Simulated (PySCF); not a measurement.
Members of one series of related molecules.

All values: CAM-B3LYP/def2-SVPD (PySCF) at PBE0-D3(BJ)/def2-SVP geometries, gas phase, one conformer each. Core orbitals are frozen in the response; Δα² is half the sum of the squared differences of the principal polarisabilities. The calculation is non-relativistic, for germanium too.

Question: Rank by polarisability anisotropy Δα, lowest first.
A. `[CH2:1]=[CH:2][CH2:3][SiH2:4][GeH2:5][GeH3:6]` with C1–C2–C3–Si4 -102°, C2–C3–Si4–Ge5 -63°, C3–Si4–Ge5–Ge6 4°
B. `[F:1][C:2]([F:3])([F:4])[C:5]([F:6])([F:7])[SiH2:8][GeH2:9][GeH3:10]` with C2–C5–Si8–Ge9 167°, C5–Si8–Ge9–Ge10 41°
C. `[Cl:1][C:2]([Cl:3])([Cl:4])[SiH2:5][GeH2:6][GeH3:7]` with C2–Si5–Ge6–Ge7 -38°
D. `[CH3:1][B:2]([CH3:3])[SiH2:4][GeH2:5][GeH3:6]` with C1–B2–Si4–Ge5 77°, B2–Si4–Ge5–Ge6 35°
E. `[Cl:1][SiH2:2][GeH2:3][GeH3:4]` with Cl1–Si2–Ge3–Ge4 -48°

Answer: D (4.07 Å³), E (4.38 Å³), B (5.00 Å³), A (5.74 Å³), C (6.00 Å³).

Question: Rank by vertical ionisation energy (ΔSCF), lowest first.
A. `ClC(Cl)(Cl)[SiH2][GeH2][GeH3]`
B. `FC(F)(F)C(F)(F)[SiH2][GeH2][GeH3]`
C. `[SiH2]([GeH2][GeH3])C1CC1`
D. `C=CC[SiH2][GeH2][GeH3]`

Answer: D (9.21 eV), C (9.50 eV), A (9.89 eV), B (10.08 eV).

Question: Rank by dipole moment, highest first.
A. `[GeH3:1][GeH2:2][SiH2:3][CH:4]1[CH2:5][CH2:6]1` with Ge1–Ge2–Si3–C4 76°, Ge2–Si3–C4–C5 39°
B. `[CH2:1]=[CH:2][CH2:3][SiH2:4][GeH2:5][GeH3:6]` with C1–C2–C3–Si4 -102°, C2–C3–Si4–Ge5 -63°, C3–Si4–Ge5–Ge6 4°
C. `[Cl:1][C:2]([Cl:3])([Cl:4])[SiH2:5][GeH2:6][GeH3:7]` with C2–Si5–Ge6–Ge7 -38°
D. `[F:1][C:2]([F:3])([F:4])[C:5]([F:6])([F:7])[SiH2:8][GeH2:9][GeH3:10]` with C2–C5–Si8–Ge9 167°, C5–Si8–Ge9–Ge10 41°

Answer: D (2.26 D), C (1.36 D), A (1.11 D), B (0.65 D).

All values together:

```json
{"SMILES": "Cl[SiH2][GeH2][GeH3]", "formula": "ClGe2H7Si", "μ (D)": "1.50", "HOMO (eV)": "-9.11", "LUMO (eV)": "0.22", "α (Å³)": "16.29", "Δα (Å³)": "4.38", "electrons": "102", "α per electron (Å³)": "0.160", "ΔSCF removal energy (eV)": "9.80"}
{"SMILES": "CB(C)[SiH2][GeH2][GeH3]", "formula": "C2H13BGe2Si", "μ (D)": "1.18", "HOMO (eV)": "-8.61", "LUMO (eV)": "-0.39", "α (Å³)": "20.52", "Δα (Å³)": "4.07", "electrons": "108", "α per electron (Å³)": "0.190", "ΔSCF removal energy (eV)": "9.17"}
{"SMILES": "[GeH3][GeH2][SiH2]C1CC1", "formula": "C3H12Ge2Si", "μ (D)": "1.11", "HOMO (eV)": "-8.87", "LUMO (eV)": "0.67", "α (Å³)": "19.22", "Δα (Å³)": "4.44", "electrons": "108", "α per electron (Å³)": "0.178", "ΔSCF removal energy (eV)": "9.50"}
{"SMILES": "ClC(Cl)(Cl)[SiH2][GeH2][GeH3]", "formula": "CH7Cl3Ge2Si", "μ (D)": "1.36", "HOMO (eV)": "-9.28", "LUMO (eV)": "-0.07", "α (Å³)": "21.94", "Δα (Å³)": "6.00", "electrons": "142", "α per electron (Å³)": "0.154", "ΔSCF removal energy (eV)": "9.89"}
{"SMILES": "FC(F)(F)C(F)(F)[SiH2][GeH2][GeH3]", "formula": "C2H7F5Ge2Si", "μ (D)": "2.26", "HOMO (eV)": "-9.40", "LUMO (eV)": "0.25", "α (Å³)": "18.32", "Δα (Å³)": "5.00", "electrons": "142", "α per electron (Å³)": "0.129", "ΔSCF removal energy (eV)": "10.08"}
{"SMILES": "C=CC[SiH2][GeH2][GeH3]", "formula": "C3H12Ge2Si", "μ (D)": "0.65", "HOMO (eV)": "-8.55", "LUMO (eV)": "0.42", "α (Å³)": "20.06", "Δα (Å³)": "5.74", "electrons": "108", "α per electron (Å³)": "0.186", "ΔSCF removal energy (eV)": "9.21"}
```

Conformers: `[Cl:1][SiH2:2][GeH2:3][GeH3:4]` with Cl1–Si2–Ge3–Ge4 -48°; `[CH3:1][B:2]([CH3:3])[SiH2:4][GeH2:5][GeH3:6]` with C1–B2–Si4–Ge5 77°, B2–Si4–Ge5–Ge6 35°; `[GeH3:1][GeH2:2][SiH2:3][CH:4]1[CH2:5][CH2:6]1` with Ge1–Ge2–Si3–C4 76°, Ge2–Si3–C4–C5 39°; `[Cl:1][C:2]([Cl:3])([Cl:4])[SiH2:5][GeH2:6][GeH3:7]` with C2–Si5–Ge6–Ge7 -38°; `[F:1][C:2]([F:3])([F:4])[C:5]([F:6])([F:7])[SiH2:8][GeH2:9][GeH3:10]` with C2–C5–Si8–Ge9 167°, C5–Si8–Ge9–Ge10 41°; `[CH2:1]=[CH:2][CH2:3][SiH2:4][GeH2:5][GeH3:6]` with C1–C2–C3–Si4 -102°, C2–C3–Si4–Ge5 -63°, C3–Si4–Ge5–Ge6 4°.

By how much does the ΔSCF value exceed −ε(HOMO) over the species that have both?

By 0.56 to 0.69 eV, 0.64 eV on average, over 6 species.

Time and hardware: 6 timed runs behind this (TDDFT CAM-B3LYP/def2-SVPD; inputs of 11 to 19 atoms) took 2.9 to 17 min of wall time each (median 10 min), on one thread of various Arm Neoverse processors. The hosts were shared with other jobs, which can slow a run.
